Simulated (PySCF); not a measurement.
Positional isomers: pyridine fluoro. Isolated molecules, 0 K electronic values unless said otherwise. Strings in code marks are SMILES.

The HOMO–LUMO gap from two functionals at the same geometries (B3LYP-D3(BJ)/def2-SVP), both in PySCF: PBE-D3(BJ)/def2-TZVP and TPSSh-D3(BJ)/def2-TZVP. 

| species | TPSSh-D3(BJ)/def2-TZVP (eV) |
|---|---|
| `c1c(F)nccc1` | 5.46 |
| `Fc1cccnc1` | 5.32 |
| `Fc1ccncc1` | 5.65 |

**Question.** What does PBE-D3(BJ)/def2-TZVP give for each?

**Answer.** 
- `c1c(F)nccc1`: 4.49
- `Fc1cccnc1`: 4.06
- `Fc1ccncc1`: 4.35
Over these rows, drawn at random from the members with no instability flagged (it was tested for open shells, ions and some series alone), PBE minus TPSSh-D3(BJ): mean -1.18 eV, from -1.30 eV to -0.97 eV.
